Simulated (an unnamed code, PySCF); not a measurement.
Gas-phase reaction (SMILES): F[Si](Br)(Br)Br + F (HF) -> F[Si](F)(Br)Br [dibromo(difluoro)silane] + Br (HBr); hydrogen fluoride cleaves one Si-Br bond, a model of a ligand-exchange step.

Geometries: B3LYP-D3(BJ)/def2-TZVP minima from the unnamed code. Cores are frozen in the correlated levels unless marked. No spin-orbit coupling. The frozen core is the preceding noble-gas configuration, with the filled d and f shells of earlier blocks. Non-relativistic. Basis-set limits of correlation are two-point, X^-3; Hartree-Fock from the larger set. [CCSD(T)-MP2]/basis is that difference in the basis named. Thermal terms are rigid-rotor harmonic-oscillator values from B3LYP-D3(BJ) frequencies (unnamed code or PySCF) at 298.15 K and 1 atm. 1 Eh = 627.5095 kcal/mol.

```tsv
species	E, RI-MP2/CBS(def2-TZVPPD,def2-QZVPPD)+[CCSD(T)-MP2]/def2-TZVPPD (unnamed code) (Eh)	E, wB97X-V/def2-TZVPD (unnamed code) (Eh)	H - E (Eh)	G - E (Eh)
F[Si](Br)(Br)Br	-8107.12452	-8111.29050	0.01475	-0.02708
F (HF)	-100.39405	-100.45520	0.01259	-0.00713
F[Si](F)(Br)Br	-5634.25689	-5637.24603	0.01590	-0.02358
Br (HBr)	-2573.28273	-2574.52162	0.00927	-0.01328
```

Task: Work out ΔE and ΔH, ΔG, ΔS and the equilibrium constant at 298.15 K at the first level, then ΔH at the second.

Result: 
1. ΔE = [(-5634.25689) + (-2573.28273)] - [(-8107.12452) + (-100.39405)] = -0.02105 Eh = -13.2 kcal/mol at RI-MP2/CBS(def2-TZVPPD,def2-QZVPPD)+[CCSD(T)-MP2]/def2-TZVPPD.
2. The terms H - E add up to -0.00217 Eh, so ΔH = (-0.02105 + (-0.00217))×627.5095 = -14.6 kcal/mol.
3. The terms G - E add up to -0.00265 Eh, so ΔG = -14.9 kcal/mol, and ΔS = (-0.00217 - (-0.00265))×627509.5/298.15 = 1.0 cal/(mol K).
4. log10 K = -ΔG/(RT ln 10) = 10.9, with RT ln 10 = 1.3642 kcal/mol.
5. At wB97X-V/def2-TZVPD the same steps give ΔE = -13.8 and ΔH = -15.1 kcal/mol, slightly more exothermic than at the first level.
6. These values are not checked against measurement here, since the tables used lack a sound gas-phase enthalpy of formation for at least one species.
